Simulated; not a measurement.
System: C$_{4}$H$_{14}$Si$_{2}$, charge 0, multiplicity 1. SMILES: C[Si](C)(C[SiH3])C
Coordinates optimised at B3LYP-D3(BJ)/def2-TZVP:
```xyz
20

C     -2.2937     0.8242    -0.7750
Si    -0.8019     0.0407     0.0566
C     -0.7062     0.6185     1.8411
C     -0.9671    -1.8294     0.0035
C      0.7578     0.5656    -0.8645
Si     2.3845    -0.0893    -0.2111
H     -2.2255     1.9146    -0.7622
H     -2.3757     0.5085    -1.8177
H     -3.2201     0.5429    -0.2683
H     -1.6233     0.3683     2.3796
H      0.1279     0.1532     2.3702
H     -0.5720     1.7013     1.8996
H     -0.1340    -2.3210     0.5099
H     -0.9909    -2.1953    -1.0258
H     -1.8901    -2.1513     0.4914
H      0.6614     0.2585    -1.9114
H      0.8065     1.6598    -0.8670
H      2.4026    -1.5726    -0.2371
H      3.5310     0.3946    -1.0204
H      2.6010     0.3452     1.1908
```
Charge 0, spin multiplicity 1.

Computed values are from the program. Valence correlation only, unless marked. UHF or UKS for open shells. Spin-orbit coupling is left out. Non-relativistic. CBS marks a two-point X^-3 extrapolation of the correlation energy; Hartree-Fock from the larger set. [CCSD(T)-MP2]/basis is that difference in the basis named.

```yaml
atomisation energy De: 7347.2 kJ/mol at RI-MP2/CBS(aug-cc-pV(T+d)Z,aug-cc-pV(Q+d)Z)+[CCSD(T)-MP2]/aug-cc-pV(T+d)Z
total_energy: -738.8479 Eh at RI-MP2/CBS(aug-cc-pV(T+d)Z,aug-cc-pV(Q+d)Z)+[CCSD(T)-MP2]/aug-cc-pV(T+d)Z
dipole_moment: 0.95 D at CCSD(T)/aug-cc-pV(D+d)Z
T1 diagnostic: 0.010 at CCSD/aug-cc-pV(T+d)Z
```
